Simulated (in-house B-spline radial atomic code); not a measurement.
A calculation on the polonium ion Po⁵⁺ (an excited or competing configuration): its settings, and results tabulated from the run. Method: Dirac-Hartree-Fock, average of configuration, Fermi nucleus of rms radius 5.5628 fm. Calculated with a radial B-spline atomic code at the basis-set limit.

Command:
```bash
python run_scf.py task.json out
```
Settings (nuclear radius in fm, mass in u):
```
Z                84
configuration    1s2 2s2 2p6 3s2 3p6 3d10 4s2 4p6 4d10 4f14 5s2 5p6 5d10 10s1
hamiltonian      dirac
method           hf
spin_polarised   False
nucleus          fermi
rms_radius       5.5628
atomic_mass      208.98243
speed_of_light   137.035999084
```

Output (hartree, bohr):
```
 radial grid: 80 intervals, B-splines of order 8, outer radius 60 bohr

 iter        energy (Eh)    residual
    1      -22217.809173    1.17e+00
    2      -22223.052285    1.98e-01
    3      -22223.503521    7.02e-02
    4      -22223.540631    2.82e-02
    5      -22223.547032    4.05e-03
    6      -22223.547331    9.98e-04
    7      -22223.547345    2.28e-04
    8      -22223.547346    2.77e-05
    9      -22223.547346    1.57e-06
   10      -22223.547346    7.80e-08

 total energy                    -22223.54735
 kinetic                           26065.8003
 electron-nucleus                 -56222.3647
 electron-electron                  7933.0170

 first-order corrections (not in the total)
   Gaunt                            30.1927
   retardation                      -3.1997
   frequency dependence             -0.6363
   self-energy                      23.1216
   Uehling                          -5.0643
   Wichmann-Kroll                    0.2408
   recoil                            0.0345

 orbital      occ     eigenvalue          <r>       <r^2>       <1/r>     <1/r^3>       r_max    small
 1s1/2      2.000     -3447.2549    0.0155387 0.000335614     105.129           -    0.009481  1.03e-01
 2s1/2      2.000      -629.8348    0.0646453  0.00501523     26.1206           -     0.05545  2.39e-02
 2p1/2      2.000      -604.4162    0.0529849  0.00352622     26.0293           -     0.04047  2.40e-02
 2p3/2      4.000      -514.0124    0.0621151  0.00470054     20.5116     25418.3     0.04838  2.10e-02
 3s1/2      2.000      -157.4382     0.167874   0.0323965     9.58176           -      0.1559  8.11e-03
 3p1/2      2.000      -146.0030     0.158695   0.0294466     9.47857           -      0.1453  8.04e-03
 3p3/2      4.000      -125.4437     0.175216   0.0356853     8.03847     6087.58      0.1611  7.18e-03
 3d3/2      4.000      -106.9782      0.15223   0.0272091     7.91977     1065.84       0.125  7.03e-03
 3d5/2      6.000      -102.6749     0.157225   0.0288966     7.60401     861.981      0.1294  6.80e-03
 4s1/2      2.000       -39.9816     0.369758    0.154362     4.06114           -      0.3501  2.80e-03
 4p1/2      2.000       -34.9550     0.370586    0.156285     3.95029           -      0.3476  2.70e-03
 4p3/2      4.000       -29.7870     0.403736    0.185218     3.47387     1519.02      0.3786  2.39e-03
 4d3/2      4.000       -21.6189     0.406657    0.190834      3.2768     244.188      0.3695  2.18e-03
 4d5/2      6.000       -20.6445     0.417412    0.200826     3.16696     193.034      0.3791  2.10e-03
 4f5/2      6.000        -9.9554     0.424426    0.213865      2.8394     43.4114      0.3335  1.73e-03
 4f7/2      8.000        -9.7289     0.430239    0.219647     2.79777     41.0848       0.338  1.70e-03
 5s1/2      2.000        -9.6520     0.818676    0.749466     1.68308           -      0.7589  7.47e-04
 5p1/2      2.000        -7.8109       0.8658    0.842166     1.57221           -      0.7915  6.70e-04
 5p3/2      4.000        -6.7799     0.943977     1.00007     1.40691     284.741      0.8618  5.77e-04
 5d3/2      4.000        -4.0319      1.11008     1.40088     1.17409     34.6312      0.9713  4.19e-04
 5d5/2      6.000        -3.8927      1.14346     1.48547     1.13372     26.7681      0.9997  3.95e-04
 10s1/2     1.000        -0.3931      11.4928     146.867    0.119658           -       12.71  1.49e-05
```

Cost of the run: 1.8 s on 1 thread of Arm Neoverse V1, with other jobs on the host.

For the Dirac Hamiltonian the kinetic term is c α·p + (β - 1)c².
